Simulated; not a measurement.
Cost and result for the atomization energy of C3H5F3O (`OC(F)(CF)CF`) (12 atoms, 11 bonds).

```xyz
12

O     1.4459   -0.6877    0.1936
C     0.1769   -0.1973    0.3526
F    -0.3538   -0.6590    1.5474
C     0.2929    1.3098    0.4382
F    -0.9603    1.8738    0.4921
C    -0.7567   -0.6545   -0.7556
F    -0.5783   -2.0128   -0.9383
H     1.3763   -1.6174   -0.0556
H     0.8157    1.6921   -0.4414
H     0.8445    1.5697    1.3442
H    -1.7956   -0.4674   -0.4852
H    -0.5076   -0.1493   -1.6919
```

Total charge 0; spin multiplicity 1. The structure was optimised at the PBE0-D4/def2-TZVP level. It is one conformer, not always the lowest. Program: an electronic-structure code. All runs use 2 threads of an AMD EPYC 7R13 on a shared host and a share of an NVIDIA H100 80 GB. Times are those of one run each, without the atoms' runs, and a repeat can differ threefold. Electronic energies, without spin–orbit coupling; frozen cores. CCSD(T)/CBS adds CCSD(T) − MP2 in def2-TZVPP to the MP2 limit, and its time is that of the two runs behind it. T1 = 0.011. B3LYP takes the VWN-RPA correlation (the form of Gaussian; ORCA's B3LYP/G).

CCSD(T)/CBS is a level of theory with its own doubt, some kJ/mol a heavy atom from the limit and from the frozen cores, so smaller differences don't rank the functionals.

```json
{"level": "CCSD(T)/def2-SVP", "functions": "123", "wall time": "3.1 s", "atomization (kcal/mol)": "1084.9", "difference from CCSD(T)/CBS": "-55.2", "per bond": "-5.0"}
{"level": "PBE-QIDH/def2-TZVPP", "functions": "287", "wall time": "4.5 s", "atomization (kcal/mol)": "1132.1", "difference from CCSD(T)/CBS": "-8.0", "per bond": "-0.7"}
{"level": "BHLYP-D4/def2-TZVPP", "functions": "287", "wall time": "4.6 s", "atomization (kcal/mol)": "1086.4", "difference from CCSD(T)/CBS": "-53.7", "per bond": "-4.9"}
{"level": "r2SCAN-D4/def2-TZVPP (with forces)", "functions": "287", "wall time": "5 s", "atomization (kcal/mol)": "1144.1", "difference from CCSD(T)/CBS": "4.0", "per bond": "0.4"}
{"level": "B3LYP-D4/def2-TZVPP (with forces)", "functions": "287", "wall time": "6 s", "atomization (kcal/mol)": "1134.5", "difference from CCSD(T)/CBS": "-5.6", "per bond": "-0.5"}
{"level": "PBE0-D4/def2-TZVPP", "functions": "287", "wall time": "6.5 s", "atomization (kcal/mol)": "1144.4", "difference from CCSD(T)/CBS": "4.3", "per bond": "0.4"}
{"level": "MP2/def2-QZVPP", "functions": "549", "wall time": "6.5 s", "atomization (kcal/mol)": "1161.6", "difference from CCSD(T)/CBS": "21.5", "per bond": "2.0"}
{"level": "revPBE-D4/def2-TZVPP", "functions": "287", "wall time": "7 s", "atomization (kcal/mol)": "1139.6", "difference from CCSD(T)/CBS": "-0.5", "per bond": "0.0"}
{"level": "LDA (SPW92)/def2-TZVPP", "functions": "287", "wall time": "7 s", "atomization (kcal/mol)": "1351.0", "difference from CCSD(T)/CBS": "210.9", "per bond": "19.2"}
{"level": "B97M-V/def2-TZVPP", "functions": "287", "wall time": "7.5 s", "atomization (kcal/mol)": "1137.3", "difference from CCSD(T)/CBS": "-2.8", "per bond": "-0.3"}
{"level": "ωB97M-V/def2-TZVPP (with forces)", "functions": "287", "wall time": "8 s", "atomization (kcal/mol)": "1143.9", "difference from CCSD(T)/CBS": "3.8", "per bond": "0.3"}
{"level": "CCSD(T)/def2-TZVPP", "functions": "287", "wall time": "9.5 s", "atomization (kcal/mol)": "1109.5", "difference from CCSD(T)/CBS": "-30.6", "per bond": "-2.8"}
{"level": "CCSD(T)/CBS(def2)", "functions": "–", "wall time": "16 s", "atomization (kcal/mol)": "1140.1", "difference from CCSD(T)/CBS": "0.0", "per bond": "0.0"}
```

From r2SCAN to r2SCAN0 (25 % exact exchange), in def2-TZVPP and without D4, the atomization energy moves by −27.7 kcal/mol: exact exchange takes away binding that semilocal exchange gives to molecules. The D4 term adds +8.0 kcal/mol with B3LYP and +4.2 kcal/mol with PBE0; it sums over pairs of atoms, weighted by their polarisabilities, and B3LYP, whose exchange is more repulsive, gets the larger term. At CCSD(T), def2-SVP lies −55.2 kcal/mol from the extrapolated value and def2-TZVPP −30.6 kcal/mol: correlation converges slowly with the basis, and small sets miss more of it in the bonded molecule than in its fragments.
